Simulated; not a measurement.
# Ligand exchange: CH4SZn + SnH(SH)3 → CH4S2Zn + SnH2(SH)2

Species: CH4SZn `C[S][ZnH]`, singlet; SnH(SH)3, singlet; CH4S2Zn `C[S][Zn][SH]`, singlet; SnH2(SH)2, singlet. The partners trade H for SH: Zn–H and Sn–SH bonds give way to Zn–SH and Sn–H.

Shapes, held fixed at every level: PBE0-D4/def2-TZVP. Flexible molecules stand in one conformer, not always the lowest. Programs: an electronic-structure code. Electronic energies: no zero-point or thermal term.

| level | kind | ΔE (kJ/mol) | core time (sum over the molecules) |
| --- | --- | --- | --- |
| HF/def2-TZVPP | Hartree–Fock | -42.0 | – |
| PBE-D4/def2-TZVPP | GGA | -23.2 | 29 s |
| r2SCAN-D4/def2-TZVPP | meta-GGA | -27.8 | 62 s |
| B3LYP-D4/def2-TZVPP | global hybrid | -24.3 | 61 s |
| PBE0-D4/def2-TZVPP | global hybrid | -27.3 | 39 s |
| r2SCAN0-D4/def2-TZVPP | global hybrid | -30.8 | 69 s |
| wB97X-V/def2-TZVPP | range-separated hybrid | -29.5 | 1.7 min |

wB97X-V/def2-TZVPP gives ΔE = -29.5 kJ/mol; the levels span -42.0 to -23.2. The median of the levels is -27.8. No measured value is set beside it here. For atoms past krypton def2 sets carry core potentials with scalar relativity. Relativity is left out for Zn. Core time is wall time times threads, on shared x86 and Arm servers, and rough.

Time and hardware: 31 timed runs behind this (inputs of 7 to 8 atoms) took 1.2 s to 2.6 min of wall time each (median 4.6 s), on 2 to 4 threads of Arm Neoverse V1 or Arm Neoverse V2 (where recorded). Some hosts were shared with other jobs. The program was a development build.
